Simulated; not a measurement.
Values are calculated unless marked as measured or tabulated.
Species: the xenon ion Xe2+. Configuration: [Kr] 4d10 5s2 5p4.

Code: a radial shooting solver on a logarithmic mesh with Libxc functionals. Model: scalar-relativistic Kohn-Sham, BLYP, spin-polarised, spherical densities, finite nucleus; open shells are filled with parallel spins first (spin-orbit coupling, left out, can overturn this in heavy ions); Fermi nuclear charge, rms radius 4.7859 fm.

Energy parts (eV):
| part | energy |
|---|---|
| total | -202629.498 |
| kinetic | 213082.627 |
| electron-nucleus | -489320.560 |
| Hartree | 78686.413 |
| exchange-correlation | -5077.978 |

Orbitals (lengths in bohr, moments of r in powers of bohr):
orbital	occ.	eigenvalue (eV)	<r^2>
1s up	1	-34396.91	0.0009638
1s down	1	-34396.82	0.0009638
2s up	1	-5371.343	0.01549
2s down	1	-5371.300	0.01549
2p up	3	-4822.471	0.01228
2p down	3	-4822.397	0.01228
3s up	1	-1115.317	0.1073
3s down	1	-1115.240	0.1073
3p up	3	-938.0466	0.1075
3p down	3	-937.9588	0.1075
3d up	5	-674.9819	0.09329
3d down	5	-674.8974	0.09328
4s up	1	-218.4728	0.5798
4s down	1	-218.2916	0.5796
4p up	3	-162.3056	0.6660
4p down	3	-162.1202	0.6651
4d up	5	-80.4510	0.8960
4d down	5	-80.1860	0.8899
5s up	1	-39.7601	3.577
5s down	1	-38.3571	3.577
5p up	3	-27.0743	4.918
5p down	1	-25.6523	5.024
6s up	0	-11.7095	19.36
6s down	0	-11.4247	20.04

The highest occupied level is 5p down at -25.652 eV. Spin moment in Bohr magnetons: 2. The spin density at the nucleus is -1.519 e/bohr^3 (1s -0.396, 2s 0.104, 3s 0.084, 4s 0.282, 5s -1.595). Summed over all electrons, <r^2> = 42.92 bohr^2, which gives a Langevin (diamagnetic) susceptibility term of -34 x 10^-6 cm^3/mol.

Cost: the calculation behind this took 0.26 s on one thread (processor not recorded).
